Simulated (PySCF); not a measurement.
## Ions at one geometry of [No(CO)]2+

PySCF 2.14.0, RKS PBE0, No Stuttgart RSC 1997 with ECP60, C def2-SVP, O def2-SVP; non-relativistic Hamiltonian with scalar-relativistic core potentials where named; density fitting; no spin-orbit coupling; singlets restricted, open shells unrestricted. The geometry is relaxed for charge +2, singlet, vacuum:

```xyz
3

No    0.0000    0.0000   -0.4023
C     0.0000    0.0000    2.2421
O     0.0000    0.0000    3.3562
```

Energies count from the relaxed state; an electron taken off or put on is at rest in vacuum. Charges and spins are Mulliken's.

```tsv
state	energy (eV)	spin squared	charge on No1 (e)	spin on No1 (e)	dipole about the centre of mass (D)
charge +2, singlet, vacuum	0.00	0.00	1.83	0.00	0.12
charge +1, doublet, vacuum	-11.53	0.75	0.89	0.99	1.15
```

Q: What does the state charge +3, doublet, vacuum give?

A: energy (eV) 24.35, spin squared 0.76, charge on No1 (e) 2.38, spin on No1 (e) 0.55, dipole about the centre of mass (D) 4.44.

With an electron taken off (doublet) the charges change, summed by element, by No +0.55 e, C +0.26 e, O +0.20 e. The vertical ionisation energy is 24.35 eV, against −ε(HOMO) = 20.92 eV of the relaxed state. The level lies 3.4 eV too high, as is usual for semilocal functionals and global hybrids, which keep a self-interaction error.

With an electron put on (doublet) the charges change, summed by element, by No -0.94 e, C +0.02 e, O -0.08 e. The vertical electron affinity is 11.53 eV, against −ε(LUMO) = 13.47 eV of the relaxed state.

Open shells may have lower solutions than those found.

No other spin state of this charge was computed.

Cost: 4 timed runs behind this (inputs of 3 atoms) took 4.5 to 41 s of wall time each, on 2 threads of Arm Neoverse V1. The hosts were shared with other jobs, which can slow a run.
